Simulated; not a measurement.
Reactions of `C[SiH]1OC1I`.

Gas-phase electronic energies from the program, PBE0-D4/def2-TZVP geometries. CCSD(T)/CBS is the MP2 limit (def2-TZVPP, def2-QZVPP) plus CCSD(T) − MP2 in def2-TZVPP, frozen cores. This one scheme is used for every species, atoms too. Functionals use def2-TZVPP. No spin–orbit coupling; open shells (•) take unrestricted orbitals. Spin–orbit coupling would lower the free atoms: a little for C, O, Si; strongly for I. def2 core potentials past Kr. Bonds to I are less sure, by a few kJ/mol each and by 10 to 20 or more in all where they break to atoms, as the def2 sets lack core-valence functions. Each species was taken in one conformer, which may not be the lowest.

| reaction | CCSD(T)/CBS(def2) (kcal/mol) |
| --- | --- |
| `C[Si@H]1O[C@@H]1I` + NH₃ → `C[Si@H]1O[C@@H]1N` + HI | 2.7 |
| `C[Si@H]1O[C@@H]1I` → `[SiH3][C@H]1O[C@@H]1I` | 36.6 |
| `C[Si@H]1O[C@@H]1I` → `C=C[SiH](O)I` | ? |
| `C[Si@H]1O[C@@H]1I` → `OC1(I)C[SiH2]1` | 31.7 |
| `C[Si@H]1O[C@@H]1I` + H₂ → `C[SiH]1CO1` + HI | -12.2 |
| `C[Si@H]1O[C@@H]1I` → `IC1C[SiH2]O1` | ? |
| `C[Si@H]1O[C@@H]1I` → 2 C• + 5 H• + I• + O• + Si• | 853.4 |

(1) Fill in the missing values. (An estimate is asked.)

Largest T1 diagnostic: 0.013, for `C[Si@H]1O[C@@H]1N`.

Answers

(1) The program gave: `C[Si@H]1O[C@@H]1I` → `C=C[SiH](O)I`: -52.7 kcal/mol; `C[Si@H]1O[C@@H]1I` → `IC1C[SiH2]O1`: -9.8 kcal/mol.

Wall-clock times of runs on species here (2 to 12 atoms): PBE0-D4/def2-TZVPP single point (10 runs), 0.05 to 4 s each; CCSD(T)/def2-TZVPP single point (10 runs), 0.1 s to 5.3 min each. They ran on 2 to 4 threads of various AMD EPYC and Arm Neoverse processors (where recorded). Some hosts were shared with other jobs. The program was a development build.
